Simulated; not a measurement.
The numbers below are computed, except where a source is named.
Species: the promethium ion Pm24+. Configuration: [Ar] 3d10 4s2 4p5.5 4d1 5s0.5 (fractional occupations, a model configuration).

Code: a radial shooting solver on a logarithmic mesh with Libxc functionals. Model: Dirac Kohn-Sham, PBE, spin-unpolarised, spherical densities, finite nucleus; open shells are shared between the two j in proportion to 2j + 1; Fermi nuclear charge, rms radius 4.962 fm.

Energy parts (eV):
| part | energy |
|---|---|
| total | -265629.84 |
| kinetic | 287835.02 |
| electron-nucleus | -621593.86 |
| Hartree | 73618.72 |
| exchange-correlation | -5489.73 |

Orbitals (lengths in bohr, moments of r in powers of bohr; <r^-3> diverges for s and p1/2; r(90%) holds 90 % of the orbital's charge):
orbital,occ.,eigenvalue (eV),<r>,<r^4>,<r^-3>,r(90%),small-component weight
1s1/2,2,-45730.49,0.02318,1.418e-06,-,0.0419,5.13e-02
2s1/2,2,-8063.601,0.09839,0.0002279,-,0.153,1.13e-02
2p1/2,2,-7677.975,0.08239,0.0001421,-,0.136,1.13e-02
2p3/2,4,-7117.183,0.08889,0.0001816,8420,0.144,1.05e-02
3s1/2,2,-2318.785,0.2581,0.008732,-,0.379,3.57e-03
3p1/2,2,-2154.527,0.2475,0.007968,-,0.371,3.51e-03
3p3/2,4,-2039.496,0.2596,0.009524,1781,0.388,3.31e-03
3d3/2,4,-1756.836,0.2306,0.006899,297.3,0.359,3.18e-03
3d5/2,6,-1731.666,0.2343,0.007288,267.5,0.364,3.13e-03
4s1/2,2,-962.3218,0.5456,0.1561,-,0.773,1.35e-03
4p1/2,1.83333,-896.3079,0.5490,0.1649,-,0.786,1.30e-03
4p3/2,3.66667,-864.4278,0.5683,0.1883,501.0,0.812,1.24e-03
4d3/2,0.4,-755.0612,0.5700,0.2028,78.89,0.832,1.14e-03
4d5/2,0.6,-748.4339,0.5756,0.2103,70.84,0.839,1.12e-03
5s1/2,0.5,-520.1207,0.9720,1.488,-,1.35,6.57e-04

The highest occupied level is 5s1/2 at -520.12 eV. The electron density at the nucleus is 4.934e+05 e/bohr^3.

Time and hardware: the calculation behind this took 0.15 s of wall time on one thread (processor not recorded).
